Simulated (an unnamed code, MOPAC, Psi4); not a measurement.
Species: CH₂NO, charge 0, multiplicity 2. SMILES: [NH]C=O
Coordinates optimised at B3LYP-D3(BJ)/def2-TZVP (unnamed code):
```
C
O 1 1.2022
N 1 1.3856 2 125.91
H 3 1.0255 1 111.59 2 -114.89
H 1 1.1150 2 122.69 3 174.84
```
Charge 0, spin multiplicity 2.

PM6 beside other levels, property by property. Terms: non-relativistic; each state is the SCF solution reached for its charge and spin; no dispersion term unless named; frozen cores in correlated levels; open shells spin-unrestricted; six Cartesian d functions in 6-31G* and its kin unless marked 5d; no spin-orbit coupling. Basis-set limits of correlation are two-point, X^-3; Hartree-Fock from the larger set. [CCSD(T)-MP2]/basis is that difference in the basis named. First-principles rows: single points at B3LYP-D3(BJ) geometries (unnamed code), with unscaled harmonic terms from B3LYP/6-31G* at its own minima, enthalpies of formation by atomisation with measured atoms. Semi-empirical rows: MOPAC heats of formation at their own minima for 298 K; differences of heats of formation at the shared geometry for vertical values. Sets without +, aug- or the D of def2-TZVPD hold no diffuse functions, which anions need.

Coupled cluster (unnamed code) is a level with limits of its own, used here on species with T1 under 0.025 (0.045 for open shells) and stable references: RI-MP2/CBS(aug-cc-pVTZ,aug-cc-pVQZ)+[CCSD(T)-MP2]/aug-cc-pVTZ.

```tsv
property	PM6 (MOPAC)	AM1 (MOPAC)	B3LYP/STO-3G (unnamed code)	wB97X-D/6-31G* (Psi4)	to compare with
vertical electron affinity to the singlet (eV)	1.81	1.03	-3.35	0.97	1.94 coupled cluster
enthalpy of formation at 298 K (kcal/mol)	12.1	6.4	19.5	20.0	18.9 coupled cluster
vertical ionisation energy to the triplet (eV)	10.18	10.51	8.34	10.67	11.01 coupled cluster
```

As the rows show:
- vertical electron affinity to the singlet: PM6 lies 0.13 eV below coupled cluster.
- enthalpy of formation at 298 K: PM6 lies 6.8 kcal/mol below coupled cluster.
- vertical ionisation energy to the triplet: PM6 lies 0.83 eV below coupled cluster.

The properties are those with a value to compare with, at most eight drawn at random. No case is left out for the size of its miss. Left out are saddle points of the reference geometry, anions that the best level run finds unbound, excited spin states, species near biochemistry, cases with under five habitual levels, runs that failed or whose electronic state is in doubt, and table entries that another table contradicts.
